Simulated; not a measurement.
Cost and result for the atomization energy of CH$_{9}$N$_{3}$Si, SMILES `CN[SiH](N)N` (14 atoms, 13 bonds).

Z-matrix (Å, degrees):
```
C
N 1 1.445
H 1 1.098 2 113.1
H 1 1.096 2 111.5 3 -121.6
H 1 1.091 2 109.2 3 119.6
Si 2 1.709 1 126.7 3 -97.9
H 2 1.008 1 113.9 3 59.6
N 6 1.717 2 103.5 1 -171.2
N 6 1.715 2 105.4 1 -41.1
H 6 1.493 2 119.5 1 74.2
H 8 1.007 6 119.8 2 -156.7
H 8 1.007 6 121.2 2 56.4
H 9 1.007 6 121.9 2 -54.8
H 9 1.006 6 120.1 2 155.4
```

Charge 0, multiplicity 1. The structure was optimised at the PBE0-D4/def2-TZVP level. It is one conformer, not always the lowest. Program: an electronic-structure code. All runs use 4 threads of an Arm Neoverse V1 on a shared host. Times are those of one run each, without the atoms' runs, and a repeat can differ threefold. Electronic energies, without spin–orbit coupling; frozen cores. CCSD(T)/CBS adds CCSD(T) − MP2 in def2-TZVPP to the MP2 limit, and its time is that of the two runs behind it. T1 = 0.010. B3LYP takes the VWN-RPA correlation (the form of Gaussian; ORCA's B3LYP/G).

CCSD(T)/CBS is a level of theory with its own doubt, some kJ/mol a heavy atom from the limit and from the frozen cores, so smaller differences don't rank the functionals.

```tsv
level	functions	wall time
PBE-D4/def2-TZVPP (with forces)	292	3 s
PBE0-D4/def2-TZVPP	292	3.5 s
r2SCAN-D4/def2-TZVPP (with forces)	292	5.5 s
B3LYP-D4/def2-TZVPP (with forces)	292	5.5 s
B2PLYP/def2-TZVPP	292	6.5 s
ωB97X-V/def2-TZVPP	292	9 s
ωB97M-V/def2-TZVPP (with forces)	292	14 s
MP2/def2-QZVPP	568	32 s
CCSD(T)/def2-TZVPP	292	4.9 min
CCSD(T)/CBS(def2)	–	5.4 min
```

Q: What atomization energy does each give, and how far from CCSD(T)/CBS? (Estimate.)

A: The calculation gave: 
```tsv
level	atomization (kJ/mol)	difference from CCSD(T)/CBS	per bond
PBE-D4/def2-TZVPP (with forces)	5106.4	69.9	5.4
PBE0-D4/def2-TZVPP	5016.4	-20.1	-1.6
r2SCAN-D4/def2-TZVPP (with forces)	4999.7	-36.8	-2.8
B3LYP-D4/def2-TZVPP (with forces)	5058.0	21.5	1.7
B2PLYP/def2-TZVPP	4983.4	-53.1	-4.1
ωB97X-V/def2-TZVPP	5059.0	22.5	1.7
ωB97M-V/def2-TZVPP (with forces)	5059.5	23.0	1.8
MP2/def2-QZVPP	5016.1	-20.4	-1.6
CCSD(T)/def2-TZVPP	4875.8	-160.7	-12.4
CCSD(T)/CBS(def2)	5036.5	0.0	0.0
```

From PBE to PBE0 (25 % exact exchange), in def2-TZVPP and without D4, the atomization energy moves by −85.8 kJ/mol: exact exchange takes away binding that semilocal exchange gives to molecules. In def2-TZVPP, CCSD(T) changes the Hartree–Fock value by +1368.6 kJ/mol (the triples alone add +68.0 kJ/mol) and MP2 changes it by +1412.3 kJ/mol; breaking electron pairs costs correlation energy, which Hartree–Fock lacks. The D4 term adds +44.2 kJ/mol with B3LYP and +23.4 kJ/mol with PBE0; it sums over pairs of atoms, weighted by their polarisabilities, and B3LYP, whose exchange is more repulsive, gets the larger term.
